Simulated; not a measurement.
Consider the ligand exchange at the Al–C bond: `O=[C]([AlH2])CBr` + `OC[SiH](F)F` → `F[SiH](F)C[O][AlH2]` + `O=CCBr`.

Isolated molecules relaxed with PBE0-D4/def2-TZVP; ΔE leaves out vibrations. CCSD(T)/CBS adds triple-zeta CCSD(T) − MP2 to the extrapolated MP2 energy (def2 sets, frozen cores). DFT in def2-TZVPP. For Br outer-core shells are correlated without core-valence functions, which leaves a few kJ/mol of doubt a bond. Scalar relativity is left out up to krypton. One conformer a species, not always the lowest. Close contacts that the SMILES don't draw, and that count in the energies: Br···Al 2.71 Å in `O=[C]([AlH2])CBr`.

`O=[C]([AlH2])CBr`:

Z-matrix (Å, degrees):
```
Al
C 1 2.046
Br 1 2.711 2 70.0
H 1 1.586 2 117.7 3 -97.5
H 1 1.585 2 117.8 3 97.5
C 2 1.546 1 109.4 3 0.2
O 2 1.203 1 133.5 3 -179.7
H 6 1.089 2 112.8 1 -116.8
H 6 1.089 2 112.8 1 116.2
```

`OC[SiH](F)F`:

Cartesian coordinates in Å:
```
O -0.929 1.392 0.515
C 0.279 0.649 0.546
Si 0.248 -0.808 -0.621
F 0.230 -0.331 -2.134
F -1.129 -1.568 -0.361
H -1.663 0.796 0.691
H 0.526 0.307 1.563
H 1.080 1.335 0.255
H 1.357 -1.771 -0.455
```

`F[SiH](F)C[O][AlH2]`:

Cartesian coordinates in Å:
```
F 2.846 -0.879 -0.720
Si 1.337 -0.497 -1.047
F 0.817 -1.540 -2.124
C 0.306 -0.603 0.504
O -0.989 -0.146 0.190
Al -1.950 1.133 0.746
H 1.308 0.845 -1.664
H 0.776 -0.017 1.308
H 0.263 -1.640 0.859
H -3.368 1.273 0.076
H -1.348 2.071 1.871
```

`O=CCBr`:

```xyz
7

O     0.534   -0.234   -1.803
C     0.330   -0.527   -0.660
C    -0.375    0.385    0.304
Br    0.708    0.554    1.903
H     0.649   -1.501   -0.238
H    -1.326   -0.048    0.619
H    -0.520    1.372   -0.126
```

| level | ΔE (kJ/mol) |
| --- | --- |
| PBE | -113.1 |
| CCSD(T)/def2-TZVPP | -129.7 |
| MP2/def2-QZVPP | -133.2 |
| MP2/CBS(def2) | -130.9 |

(1) What does CCSD(T)/CBS give? (An estimate is asked.)

Largest T1 diagnostic among the species: 0.013.

Answers

(1) The program gave: -125.3 kJ/mol. The listed levels differ from it by 12.2, -4.4, -7.9, -5.6 kJ/mol.

From PBE to PBE0 (25 % exact exchange), in def2-TZVPP and without D4, ΔE moves by −6.6 kJ/mol. In def2-TZVPP, CCSD(T) changes the Hartree–Fock value by +26.7 kJ/mol (the triples alone add +5.5 kJ/mol) and MP2 changes it by +21.1 kJ/mol.

CCSD(T)/CBS has its own doubt, a few kJ/mol and more with outer-core shells, so smaller differences from it don't rank the levels.

Wall times of runs on species here (7 to 11 atoms): PBE0-D4/def2-TZVPP single point (4 runs), 1.6 to 3.8 s each; MP2/def2-QZVPP single point (4 runs), 11 to 27 s each; PBE0-D4/def2-TZVP relaxation (4 runs), 19 to 81 s each; PBE0-D4/def2-TZVP vibrational analysis (2 runs), 68 s to 2.6 min each; CCSD(T)/def2-TZVPP single point (4 runs), 50 s to 5.3 min each. They ran on 2 to 4 threads of Arm Neoverse V2 or Intel Xeon Platinum 8488C. The hosts were shared, so the times are rough. The program was a development build.
